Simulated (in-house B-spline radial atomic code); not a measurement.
Ionisation energies with and without relativity, with size and susceptibility from the Dirac run. Dirac energy differences include first-order Breit, QED and recoil terms. NIST's values go from ground level to ground level; the uncertainty of those that are theory runs from under 0.1 % in few-electron ions to several per cent in heavy many-electron ones. Computed with a B-spline radial code for spherical atoms: non-relativistic Hartree-Fock and Dirac-Hartree-Fock, averages of the configuration (point nuclei without relativity, finite nuclei with it).

For ions that NIST doesn't list, the configuration is carried over from the isoelectronic series.

```json
{"ion": "Al5+", "configuration": "[He] 2s2 2p4", "configuration after": "[He] 2s2 2p3", "ionisation non-relativistic (eV)": "194.18", "ionisation Dirac Breit and QED (eV)": "194.19", "tabulated value (eV)": "190.49", "tabulated kind": "semi-empirical", "radius at density 0.001 (bohr)": "1.71", "diamagnetic susceptibility (10⁻⁶ cm³/mol)": "-1.7974"}
{"ion": "Cl5+", "configuration": "[Ne] 3s2", "configuration after": "[Ne] 3s1", "ionisation non-relativistic (eV)": "94.68", "ionisation Dirac Breit and QED (eV)": "94.96", "tabulated value (eV)": "96.94", "tabulated kind": "semi-empirical", "radius at density 0.001 (bohr)": "2.589", "diamagnetic susceptibility (10⁻⁶ cm³/mol)": "-4.4757"}
{"ion": "Zn5+", "configuration": "[Ar] 3d7", "configuration after": "[Ar] 3d6", "ionisation non-relativistic (eV)": "110.37", "ionisation Dirac Breit and QED (eV)": "109.77", "tabulated value (eV)": "108", "tabulated kind": "semi-empirical", "radius at density 0.001 (bohr)": "2.208", "diamagnetic susceptibility (10⁻⁶ cm³/mol)": "-7.369"}
{"ion": "Ru5+", "configuration": "[Kr] 4d3", "configuration after": "[Kr] 4d2", "ionisation non-relativistic (eV)": "75.23", "ionisation Dirac Breit and QED (eV)": "74.48", "tabulated value (eV)": "76", "tabulated kind": "tabulated theory", "radius at density 0.001 (bohr)": "2.815", "diamagnetic susceptibility (10⁻⁶ cm³/mol)": "-15.545"}
{"ion": "Fr5+", "configuration": "[Xe] 4f14 5d10 6s2 6p2", "configuration after": "[Xe] 4f14 5d10 6s2 6p1", "ionisation non-relativistic (eV)": "61.64", "ionisation Dirac Breit and QED (eV)": "63.46", "tabulated value (eV)": "67", "tabulated kind": "tabulated theory", "radius at density 0.001 (bohr)": "3.395", "diamagnetic susceptibility (10⁻⁶ cm³/mol)": "-30.78"}
{"ion": "Ra5+", "configuration": "[Xe] 4f14 5d10 6s2 6p3", "configuration after": "[Xe] 4f14 5d10 6s2 6p2", "ionisation non-relativistic (eV)": "64.59", "ionisation Dirac Breit and QED (eV)": "66.54", "tabulated value (eV)": "64", "tabulated kind": "tabulated theory", "radius at density 0.001 (bohr)": "3.41", "diamagnetic susceptibility (10⁻⁶ cm³/mol)": "-32.067"}
{"ion": "Pa5+", "configuration": "[Xe] 4f14 5d10 6s2 6p6", "configuration after": "[Xe] 4f14 5d10 6s2 6p5", "ionisation non-relativistic (eV)": "73.60", "ionisation Dirac Breit and QED (eV)": "75.98", "tabulated value (eV)": "72", "tabulated kind": "tabulated theory", "radius at density 0.001 (bohr)": "3.346", "diamagnetic susceptibility (10⁻⁶ cm³/mol)": "-34.678"}
{"ion": "Hs5+", "configuration": "[Rn] 5f14 6d3", "configuration after": "[Rn] 5f14 6d2", "ionisation non-relativistic (eV)": "64.39", "ionisation Dirac Breit and QED (eV)": "61.71", "tabulated value (eV)": "64", "tabulated kind": "semi-empirical", "radius at density 0.001 (bohr)": "3.228", "diamagnetic susceptibility (10⁻⁶ cm³/mol)": "-34.287"}
{"ion": "Mt5+", "configuration": "[Rn] 5f14 6d4", "configuration after": "[Rn] 5f14 6d3", "ionisation non-relativistic (eV)": "66.81", "ionisation Dirac Breit and QED (eV)": "64.04", "tabulated value (eV)": "-", "tabulated kind": "-", "radius at density 0.001 (bohr)": "3.236", "diamagnetic susceptibility (10⁻⁶ cm³/mol)": "-34.956"}
{"ion": "Og5+", "configuration": "[Rn] 5f14 6d10 7s2 7p1", "configuration after": "[Rn] 5f14 6d10 7s2", "ionisation non-relativistic (eV)": "52.98", "ionisation Dirac Breit and QED (eV)": "57.21", "tabulated value (eV)": "-", "tabulated kind": "-", "radius at density 0.001 (bohr)": "3.443", "diamagnetic susceptibility (10⁻⁶ cm³/mol)": "-40.965"}
```

Time and hardware: 40 timed runs behind this took 0.04 to 2.6 s of wall time each (median 0.43 s), on one thread (processor not recorded).
